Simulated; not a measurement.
Results of a calculation; reference values are marked as such.
Coulomb parameter of the 4f shell of neutral thulium in the model configuration [Xe] 4f12 5d1 6s2, as a second difference U = [E(n + 0.25) + E(n - 0.25) - 2 E(n)] / (0.25)^2 with all orbitals relaxed. "Bare": the charge of the atom changes with n. "Screened": the 5d shell takes up the change at fixed total charge, which measures U(4f,4f) + U(5d,5d) - 2 U(4f,5d). Code: a radial shooting solver on a logarithmic mesh with Libxc functionals. Model: Dirac Kohn-Sham, PBEsol, spin-unpolarised, spherical densities, finite nucleus; open shells are shared between the two j in proportion to 2j + 1; Fermi nuclear charge, rms radius 5.2256 fm. Estimate both.

Answer. U(bare) = 13.911 eV, U(screened by 5d) = 5.592 eV, against the Slater integral F0(4f,4f) = 33.430 eV with frozen orbitals. The step up makes a negative ion, whose loosely bound charge lowers the bare value.

Timing: 5 timed runs behind this took 0.14 to 0.15 s of wall time each (median 0.15 s), on one thread (processor not recorded).
